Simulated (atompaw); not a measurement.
Ra (Z = 88): PAW (atompaw) pseudisation with PBE, scalar-relativistic reference atom.

* Element: radium
* Generator: atompaw 4.2.0.5
* Type: PAW
* Functional: PBE
* Relativity: scalar-relativistic
* Frozen core: [Xe] 4f14 5d10
* Valence charge: 10
* Reference configuration: 6s2 6p6 6d0 7s1 7p0 (charge +1)
* Partial waves: 6s (bound): rc 2.90 bohr; 7s (bound): rc 3.00 bohr; 6p (bound): rc 2.25 bohr; 7p (bound, empty): rc 3.00 bohr; 6d (bound, empty): rc 3.00 bohr; 6d channel at 3.7 Ry: rc 3.00 bohr
* Local potential: bessel scheme, radius 2.30 bohr
* Core correction: smooth core density matched at 2.25 bohr
* Augmentation charge: sinc compensation charge, radius 2.80 bohr; PAW radius 3.00 bohr; waves and projectors: custom rrkj vanderbiltortho

All-electron outer shells of the reference configuration (PBE, scalar-relativistic, ld1.x):

```tsv
shell	level (eV)	outermost node (bohr)	outermost maximum (bohr)
5d	-74.92	0.46	0.88
6s	-40.65	0.86	1.53
6p	-22.20	0.98	1.84
7s	-7.71	1.98	3.80
6d	-6.12	1.22	2.82
7p	-4.66	2.51	5.07
```

Q: Is a potential produced?

A: No. atompaw 4.2.0.5 stopped with "atompaw: The overlap operator has at least one negative eigenvalue!": the overlap operator built from these waves and projectors is not positive definite.

The atompaw run behind this lasted 12 s of wall time on one thread (processor not recorded).
